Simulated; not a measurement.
`C=N[BH][AlH][NH2]` + `BC` → `CB[BH][AlH][NH2]` + `C=N`  (formal exchange of groups at a B–N bond)

Isolated molecules relaxed with PBE0-D4/def2-TZVP; ΔE leaves out vibrations. CBS: MP2 limit from def2 TZ/QZ plus the TZ coupled-cluster correction, frozen cores. This one scheme is used for every species. Functionals use def2-TZVPP. Each species was taken in one conformer, which may not be the lowest. Close contacts that the SMILES don't draw, and that count in the energies: H···B 1.32 Å in `CB[BH][AlH][NH2]`.

| level | ΔE (kJ/mol) |
| --- | --- |
| revPBE-D4 | 68.9 |
| r2SCANh-D4 | 69.8 |
| B2PLYP | 86.4 |
| SCS-MP2/def2-QZVPP | 72.7 |

Problem. What does CCSD(T)/CBS give? (Best estimate.)

Solution. The calculation gave: +64.4 kJ/mol. The listed levels differ from it by 4.5, 5.4, 22.0, 8.3 kJ/mol.

Problem. What do rigid-rotor, harmonic-oscillator terms from PBE0-D4/def2-TZVP frequencies (298.15 K, 1 bar) make of the CCSD(T)/CBS value? (Best estimate.)

Solution. The calculation gave: ΔZPE = +5.9 kJ/mol, ΔH = +70.5 kJ/mol, ΔS = -4 J/(mol·K), ΔG = +71.6 kJ/mol. Modes under 50 cm⁻¹ make the entropy rough.

Largest T1 diagnostic among the species: 0.017.

In def2-TZVPP, CCSD(T) changes the Hartree–Fock value by −62.7 kJ/mol (the triples alone add −8.5 kJ/mol) and MP2 changes it by −70.3 kJ/mol. At CCSD(T), def2-SVP lies +25.6 kJ/mol from the extrapolated value and def2-TZVPP +3.2 kJ/mol. Leaving LDA and LC-ωPBE aside and taking each functional with its dispersion term where it has one, the values, not all of them listed here, spread over 37.0 kJ/mol, from B97M-V to BHLYP-D4. LDA lies −12.6 kJ/mol from PBE without D4.

CCSD(T)/CBS has its own doubt, a few kJ/mol and more with outer-core shells, so smaller differences from it don't rank the levels.

Wall-clock times of runs on species here (5 to 13 atoms): revPBE-D4/def2-TZVPP single point (4 runs), 1.1 to 2.4 s each; PBE-D4/def2-TZVPP single point (4 runs), 1.2 to 2.9 s each; CCSD(T)/def2-SVP single point (4 runs), 0.6 to 5 s each; B97M-V/def2-TZVPP single point (4 runs), 3.1 to 9.5 s each; PBE0-D4/def2-TZVP relaxation (4 runs), 8.5 to 64 s each; PBE0-D4/def2-TZVP vibrational analysis (4 runs), 11 s to 2.9 min each. They ran on 2 to 4 threads of Arm Neoverse V1 (where recorded). Some hosts were shared with other jobs. The program was a development build.
